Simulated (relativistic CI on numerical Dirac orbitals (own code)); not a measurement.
**One change at a time: Bh36+**

Base calculation: Dirac-Coulomb-Breit CI, separate exchange-only KLI orbitals for each configuration, model QED, unscaled Slater integrals.

CI space (outside the closed core [Kr] 4d10 4f14): 5s²5p⁶5d³, 5s²5p⁶5d²5f, 5s²5p⁵5d⁴, 5s²5p⁶5d²5g, 5s²5p⁶5d²6s, 5s²5p⁵5d³5f, 5s5p⁶5d⁴, 5s²5p⁶5d5f6s, 5s²5p⁶5d²6p, 5s²5p⁵5d³5g, 5s5p⁶5d³5f, 5s²5p⁶5d5f5g, 5s²5p⁶5d6s6p, 5s²5p⁶5d²6d, 5s5p⁶5d³5g, 5s²5p⁶5d²7s, 5s²5p⁶5d²6g, 5s²5p⁶5d²7d, 5s5p⁶5d³6s, 5s²5p⁶5d²8s, 5s²5p⁶5d²8d, 5s²5p⁶5d5f², 5s²5p⁶5f³, 5s²5p⁶5f²5g, 5s²5p⁶5f²6s, 5s²5p⁵5d5f³, 5s²5p⁶5d6s², 5s²5p⁶5f6s², 5s²5p⁶5g6s², 5s²5p⁵5d5f6s², 5s²5p⁶5d6p², 5s²5p⁶5f6p², 5s²5p⁶5g6p², 5s²5p⁶6s6p², 5s²5p⁵5d5f6p². Double excitations out of closed p, d and f shells are left out; levels of such configurations are missing from the list, as are those of other unlisted configurations, and high levels can miss mixing partners. These lack a partner that the ground configuration has and come out too high: 5s²5p⁶5d²6p, 5s²5p⁵5d³5g, 5s5p⁶5d³5f, 5s²5p⁶5d²6d, 5s5p⁶5d³5g.

Variants: (1) QED terms removed; (2) one mean potential for all configurations. Shifts of the energy above 5s²5p⁶5d³ ⁴F3/2, in cm⁻¹, for the lowest level and the first level of each name with at least 55 % of one term (blank where a level changes its place among those of its configuration and J or its character, or is not in the variant):

```json
{"Level": "5s²5p⁶5d³ ⁴F3/2", "Base": "0", "Δ(1)": "0", "Δ(2)": "0"}
{"Level": "5s²5p⁶5d³ ⁴F5/2", "Base": "220467", "Δ(1)": "-468", "Δ(2)": "-31"}
{"Level": "5s²5p⁶5d³ ⁴P1/2", "Base": "248294", "Δ(1)": "-464", "Δ(2)": "-33"}
{"Level": "5s²5p⁶5d³ ⁴F7/2", "Base": "464155", "Δ(1)": "-934", "Δ(2)": "-64"}
{"Level": "5s²5p⁶5d³ ²P1/2", "Base": "495808", "Δ(1)": "-936", "Δ(2)": "-66"}
{"Level": "5s²5p⁶5d³ ²H11/2", "Base": "501141", "Δ(1)": "-935", "Δ(2)": "-69"}
{"Level": "5s²5p⁶5d³ ²F7/2", "Base": "521956", "Δ(1)": "-929", "Δ(2)": "-69"}
{"Level": "5s²5p⁶5d³ ²D3/2", "Base": "575637", "Δ(1)": "-941", "Δ(2)": "-76"}
```

At this charge energies of transitions that change n are usually good to better than 1 %, and those within a shell (Δn = 0) to a few per cent. Terms inside the open d or f shell come out 10 to 20 % too wide with unscaled integrals.

Ionisation energy from the two ground configurations alone: base 1236.77 eV. The NIST ASD value (theoretical) is 1237 eV.

LS names give the leading component of a level, which can be under half, so a name can repeat, a term be missing and a line seem to break the LS rules.

Cost: 3 timed runs behind this took 21 to 25 s of wall time each, on one thread of Arm Neoverse N1. The hosts were shared with other jobs.
